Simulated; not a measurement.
bismuth atom (Bi), quartet (core potentials on Bi). Base run: SVWN5/def2-SV(P).

The input:
Input:
```yaml
crystal:
  periodic: [false, false, false]
  atoms:
    - {symbol: Bi, position_ang: [0.00000000, 0.00000000, 0.00000000]}
basis:
  gaussian:
    orbitals: def2-SV_P_.json
hamiltonian:
  xc: {name: SVWN5}
magnetization: {spin_polarized: true, initial_magnetization: 3}
```
The basis file holds def2-SV(P) in the JSON format of the Basis Set Exchange.

The base run was repeated with changes; each row names its change, and settings that it needs were set with it.

```csv
change,ΔE vs base (eV),<S^2>
base,0.00,3.751
charge = 0; multiplicity = 8,53.54,15.751
charge = 1; multiplicity = 1,10.00,0.000
reference = restricted open-shell,0.01,3.750
charge = 0; multiplicity = 6,17.37,8.752
charge = 0; multiplicity = 8; reference = restricted open-shell,53.55,15.750
charge = 2; multiplicity = 4,…,3.751
charge = 0; multiplicity = 2; reference = restricted open-shell,1.43,0.750
charge = -1; multiplicity = 1,…,0.000
charge = 1; multiplicity = 3,8.76,2.001
charge = 0; multiplicity = 6; reference = restricted open-shell,17.40,8.750
charge = 0; multiplicity = 2,…,…
```

Task: Some entries are withheld; supply them.

Result: 
- charge = 2; multiplicity = 4, ΔE vs base (eV): 35.04
- charge = -1; multiplicity = 1, ΔE vs base (eV): 0.47
- charge = 0; multiplicity = 2, ΔE vs base (eV): 0.59
- charge = 0; multiplicity = 2, <S^2>: 1.751

All states are at the same geometry, so the differences are vertical. Spin–orbit coupling, which is large in Bi, is not included. The Bi²⁺ row is the quartet (6s¹6p²), an excited state; the doublet ground state (6s²6p¹) was not run. Anions depend strongly on diffuse functions. The Bi⁻ row is the closed-shell singlet, an excited state; the triplet ground state of 6p⁴ was not run, so the row doesn't show whether Bi⁻ is bound at this level. A row whose <S^2> is well above S(S+1) is a mixture of spin states.
